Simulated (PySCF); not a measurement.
## Two-component Hartree-Fock for Cm⁶⁸⁺ (curium, charge +68)

Start: [Ar] 3d10. Calculated with PySCF 2.14 in an uncontracted even-tempered set (17 s from 8.4 bohr⁻², ratio 2.6; 15 p from 11 bohr⁻², ratio 2.6; 10 d from 11 bohr⁻², ratio 2.6; 5 f from 11 bohr⁻², ratio 2.8): generalised Hartree-Fock with the X2C-1e Hamiltonian and a Gaussian nucleus; spin-orbit coupling (SO) screened by Boettger's factors.

```tsv
spinor shell	electrons	ε, screened SO (eV)	weight of nominal j (screened SO)	rms radius, screened SO (bohr)
1s1/2	2	-133571.7	1.000	0.0143
2s1/2	2	-29157.5	1.000	0.0578
2p1/2	2	-28316.3	1.000	0.0482
2p3/2	4	-23551.0	1.000	0.0582
3s1/2	2	-10608.1	1.000	0.145
3p1/2	2	-10238.8	1.000	0.137
3p3/2	4	-9061.1	1.000	0.155
3d3/2	4	-8515.4	1.000	0.134
```

Task: Where does 3d5/2 lie, and what is the 3d spin-orbit splitting (screened SO)?

Result: At -8278.8 eV, 236.59 eV above 3d3/2.

```json
{"quantity": "E (hartree)", "screened SO": "-27013.23896"}
{"quantity": "M_J", "screened SO": "0"}
{"quantity": "⟨J²⟩", "screened SO": "0.000"}
{"quantity": "⟨L²⟩", "screened SO": "0.208"}
{"quantity": "⟨S²⟩", "screened SO": "0.208"}
```

Breit and QED terms are absent; they matter most for the inner s and p1/2 levels.

Densities and radii are taken from the X2C orbitals without a picture-change correction, which distorts them close to the nucleus.

Timing: the PySCF run behind this took 16 s on one thread of Arm Neoverse N1. The host was shared with other jobs, which can slow a run. Work shared with other runs, such as the integrals, isn't counted.
